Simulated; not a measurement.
The same path of GaH$_{5}$O (7 atoms, charge 0, multiplicity 1) was run twice with different band settings. Lost on the way: Ga1–H2, O5–H7. Made: H2–H7.

The calculation used RKS BLYP-D4/def2-SVP.

Relaxed end points:

```xyz
7
Properties=species:S:1:pos:R:3
Ga 0.023 0.123 0.062
H -0.139 0.647 1.560
H 1.422 0.281 -0.662
H -1.299 -0.066 -0.805
O 0.139 -2.032 0.632
H -0.749 -2.416 0.480
H 0.274 -2.086 1.601
```

```xyz
7
Properties=species:S:1:pos:R:3
Ga -0.074 -0.220 -1.093
H 0.488 -1.368 3.532
H 1.206 0.684 -1.161
H -1.251 -0.406 -2.132
O -0.149 -1.187 0.446
H -0.940 -1.758 0.504
H 0.393 -1.292 2.772
```

Common settings: spring 5.0 eV/Å²; optimiser quadratic models (default); start path through a guess of the saddle point; force threshold 0.03 eV/Å; iteration limit 60; end points relaxed.

| run | movable images | climbing image |
| --- | --- | --- |
| 1 | 5 | yes |
| 2 | 4 | no |

**Question.** What does each run give, and how far can it be trusted?

**Answer.** Run 1: converged after 17 iterations, highest image 0.875 eV above the first end. A vibrational analysis at the climbing image gives one clearly imaginary mode, 1067i cm⁻¹: a first-order saddle point.
Run 2: converged after 19 iterations, highest image 0.506 eV above the first end. No image climbed, so the highest image needn't sit at the top of the path. A band with more images between the same ends climbed to 0.88 eV, so this one has probably stepped over the top.
The orbitals stay closed-shell, which can raise the energy where a bond breaks towards radicals; this wasn't checked here.

Wall times: BLYP-D4/def2-SVP relaxation (2 runs, 7 atoms), 11 to 45 s each; BLYP-D4/def2-SVP vibrational analysis, 36 s; BLYP-D4/def2-SVP path search (2 runs, 7 atoms), 1.7 to 2 min each. They ran on one thread of Arm Neoverse V2. Launch command: `dft run input.yaml --threads 1 --pin off --max-ram 2048MiB --backend cpu --events-out ev --progress --plain --runs-dir out`. The times give a sense of scale, and aren't a controlled comparison. The hosts were shared with other jobs. The program was a development build.
